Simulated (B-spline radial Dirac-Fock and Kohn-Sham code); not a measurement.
# Core and valence levels of Bh⁶²⁺

System: Bh⁶²⁺, configuration [Kr] 4d9 (predicted ground configuration); nuclear rms radius 5.9733 fm (A = 270).

The run's input, task.json:

```json
{"items": [{
  "Z": 107,
  "q": 62,
  "cfg": [[1, 0, 2], [2, 0, 2], [2, 1, 6], [3, 0, 2], [3, 1, 6], [3, 2, 10], [4, 0, 2], [4, 1, 6], [4, 2, 9]],
  "A": 270,
  "rrms": 5.9733,
  "do": ["binding"]
}]}
```

Run with: `python xray_run.py task.json out`

Model: ΔSCF Dirac-Fock with Breit, self-energy and vacuum polarisation, finite nucleus, configuration average. Program: a radial atomic solver. Correlation energy is missing from these numbers. Energies are counted from the vacuum level. Subshells whose hole state is unreliable or did not converge are left out.

All terms are in eV, carry their sign (relaxation lowers the binding energy) and add up to the binding energy; ⟨r⟩ is the mean radius of the orbital in the initial state.

| subshell | −ε (Koopmans) | relaxation | Gaunt | retardation | QED | binding energy | ⟨r⟩ (bohr) |
| --- | --- | --- | --- | --- | --- | --- | --- |
| K (1s) | 173758.6 | -84.12 | -919.60 | 89.62 | -445.10 | 172399.4 | 0.011 |
| L1 (2s) | 37562.3 | -35.44 | -125.82 | 10.78 | -82.11 | 37329.7 | 0.044 |
| L2 (2p1/2) | 36533.3 | -42.59 | -206.49 | 16.49 | -14.08 | 36286.6 | 0.035 |
| L3 (2p3/2) | 28133.6 | -32.69 | -118.81 | 30.79 | -12.13 | 28000.7 | 0.047 |
| M1 (3s) | 12533.7 | -10.63 | -28.78 | 2.73 | -19.23 | 12477.7 | 0.115 |
| M2 (3p1/2) | 12062.4 | -12.16 | -44.96 | 2.86 | -3.90 | 12004.2 | 0.107 |
| M3 (3p3/2) | 9995.7 | -8.96 | -25.93 | 6.91 | -3.70 | 9964.0 | 0.128 |
| M4 (3d3/2) | 9289.3 | -11.58 | -19.45 | 1.88 | 1.04 | 9261.2 | 0.109 |
| N1 (4s) | 5663.4 | -1.91 | -9.48 | 1.04 | -6.17 | 5646.9 | 0.235 |
| N2 (4p1/2) | 5441.1 | -2.13 | -14.28 | 1.03 | -1.20 | 5424.6 | 0.230 |
| N3 (4p3/2) | 4765.5 | -1.53 | -8.15 | 2.37 | -1.23 | 4757.0 | 0.262 |
| N4,5 (4d) | 4359.1 | -1.68 | -5.01 | 0.81 | 0.13 | 4353.4 | 0.258 |

For the deepest level, K (1s), the Breit terms make up -0.481 % of the binding energy, QED -0.258 % and orbital relaxation -0.049 %.

Going to the tabulated ground configuration of the next ion removes an electron from N4,5 (4d), computed at 4353.4 eV. NIST lists 4301 ± 15 eV as the ionisation energy of this species (theoretical), -52.39 eV from the computed value. Where a p, d or f shell is open in either ion the computed value averages over both j values and all terms, while the table refers to the lowest levels; that difference holds spin-orbit splitting (largest in heavy or highly charged ions), term energies where several electrons share open shells, and correlation, and it can reach 10 % or more.
